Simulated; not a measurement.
Problem. Charge is removed step by step from the 3p down level of Dy43+, starting from [Ne] 3s2 3p(up 3, down 3) 3d5. Level of theory: scalar-relativistic Kohn-Sham, LDA (Slater exchange, Perdew-Wang correlation), spin-polarised, spherical densities, point nucleus; open shells are filled with parallel spins first (spin-orbit coupling, left out, can overturn this in heavy ions) (a radial shooting solver on a logarithmic mesh with Libxc functionals). At the starting occupation the eigenvalue is -3744.3 eV. Estimate the energy to remove one whole electron from this level, the eigenvalue at the end, and how far E(n) bends from a straight line.

Solution. Delta-SCF 3792.2 eV; final eigenvalue -3844.0 eV; the deviation from the straight line is -12.470 eV at 0.5 electron removed, the largest on the grid computed. Slater's transition state (half an electron removed) gives 3794.2 eV. Integrating minus the eigenvalue over the occupation (Janak's theorem) gives 3794.2 eV. In this scalar-relativistic scheme the density is built from large components alone, so the theorem holds only approximately. The mean slope of the eigenvalue, de/dn, is 99.7 eV per electron.

Time and hardware: 11 timed runs behind this needed 0.14 s of wall time each, on one thread (processor not recorded).
